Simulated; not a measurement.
Results of a calculation; reference values are marked as such.
All-electron atom: Zn II in [Ar] 3d10 4s1.

Level of theory: scalar-relativistic Kohn-Sham, SCAN, spin-polarised, spherical densities, finite nucleus; open shells are filled with parallel spins first; meta-GGA in the generalised Kohn-Sham scheme; Fermi nuclear charge, rms radius 3.9283 fm (a radial shooting solver on a logarithmic mesh with Libxc functionals).

Energy parts (eV):
total: -48874.907
kinetic: 49654.585
electron-nucleus: -117504.763
Hartree: 20928.504
exchange-correlation: -1953.233

Orbitals (lengths in bohr, moments of r in powers of bohr; r(max) is where P^2 peaks):
orbital  occ.  eigenvalue (eV)   r(max)
1s up       1        -9564.211  0.03292
1s down     1        -9564.152  0.03292
2s down     1        -1179.470   0.1890
2s up       1        -1179.406   0.1890
2p down     3        -1021.580   0.1522
2p up       3        -1021.558   0.1522
3s down     1        -143.4016   0.5883
3s up       1        -143.3434   0.5882
3p down     3         -95.7915   0.5932
3p up       3         -95.7602   0.5931
3d up       5         -20.1016   0.5698
3d down     5         -19.8623   0.5687
4s up       1         -14.9489    1.969

The highest occupied level is 4s up at -14.949 eV. Spin moment in Bohr magnetons: 1. Summed over all electrons, <r^2> = 22.16 bohr^2, which gives a Langevin (diamagnetic) susceptibility term of -17.6 x 10^-6 cm^3/mol. For comparison, the ionisation energy in NIST's Atomic Spectra Database is 17.964 eV (measured). In exact Kohn-Sham theory the highest level is minus the ionisation energy, but local and semilocal functionals leave it too shallow, through self-interaction and a potential that decays too fast; potentials with the right tail come closer. The spin density at the nucleus is 11.93 e/bohr^3 (1s 0.12, 2s 0.19, 3s 0.06, 4s 11.56). The electron density at the nucleus is 2.531e+04 e/bohr^3 (large components only).

Run on one thread of a shared host, so times are rough (Intel(R) Xeon(R) Platinum 8375C CPU @ 2.90GHz): 1 s of CPU time, 1 s wall, 88 iterations on 2259 mesh points.

Empty levels of this run are not shown, since the potential may be unsettled where no density lies.
